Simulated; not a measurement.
Reactions of H$_{9}$NOSi$_{3}$, SMILES `N[SiH]([SiH3])O[SiH3]`.

Computed with an electronic-structure code on PBE0-D4/def2-TZVP structures; ΔE is electronic, products minus reactants. CBS: MP2 limit from def2 TZ/QZ plus the TZ coupled-cluster correction, frozen cores. This one scheme is used for every species. For Br outer-core shells are correlated without core-valence functions, which leaves a few kJ/mol of doubt a bond. Scalar relativity is left out up to krypton. Each species was taken in one conformer, which may not be the lowest.

Task: Order these by ΔE at CCSD(T)/CBS, lowest first. (Best estimate.)
A. `N[SiH]([SiH3])O[SiH3]` + `CO[SiH](O)Br` → `CO[Si](O)([SiH3])Br` + `N[SiH2]O[SiH3]`
B. `N[SiH]([SiH3])O[SiH3]` + `[OH][Al]([OH])[Cl]` → `[OH][Al]([Cl])[O][SiH3]` + `N[SiH2]O[SiH3]`
C. `N[SiH]([SiH3])O[SiH3]` + `NC(O)N[SiH3]` → `N[SiH](N)O[SiH3]` + `OC([SiH3])N[SiH3]`
D. `N[SiH]([SiH3])O[SiH3]` + `[AlH3]` → `N[SiH]([AlH2])[SiH3]` + `O[SiH3]`
E. `N[SiH]([SiH3])O[SiH3]` + `[AlH2][SiH]([SiH3])Cl` → `[AlH2][SiH]([SiH3])O[SiH3]` + `N[SiH]([SiH3])Cl`
F. `N[SiH]([SiH3])O[SiH3]` + H₂S → `N[SiH]([SiH3])S` + `O[SiH3]`

Result: B (-1.19 eV), C (-0.99 eV), A (-0.05 eV), E (+0.15 eV), F (+0.59 eV), D (+1.32 eV).

Largest T1 diagnostic: 0.013, for `[AlH2][SiH]([SiH3])O[SiH3]`.

Wall-clock times of runs on species here: PBE0-D4/def2-TZVP vibrational analysis (11 runs), 2.9 s to 4.3 min each. They ran on 2 to 4 threads of various Arm Neoverse and Intel Xeon processors (where recorded). Some shared hosts; development build.
